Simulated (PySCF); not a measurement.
PySCF input:

```python
from pyscf import gto, scf, dft

mol = gto.M(
    atom='''
    Ba   -0.00000000   -0.00000000   -0.31928863
    O     0.00000000    0.00000000    1.88015449
    H     0.00000000    0.00000000    2.83892715
    ''',
    basis='def2-tzvpd',
    ecp='def2-tzvp',
    charge=0,
    spin=1,
    symmetry='C2v',
    verbose=4,
)

mf = dft.UKS(mol, xc='tpss').density_fit(auxbasis='def2-universal-jkfit')
mf.grids.level = 3
mf.conv_tol = 1e-9
mf.max_cycle = 100
mf.max_memory = 1500
mf.kernel()
if not mf.converged:
    mf = mf.newton()
    mf.kernel(mf.make_rdm1())
mf.analyze()
```

Problem. Which total energy does the run end on?

Solution. -101.40078 Eh (TPSS/def2-TZVPD).

It need not be the lowest isomer of its formula.
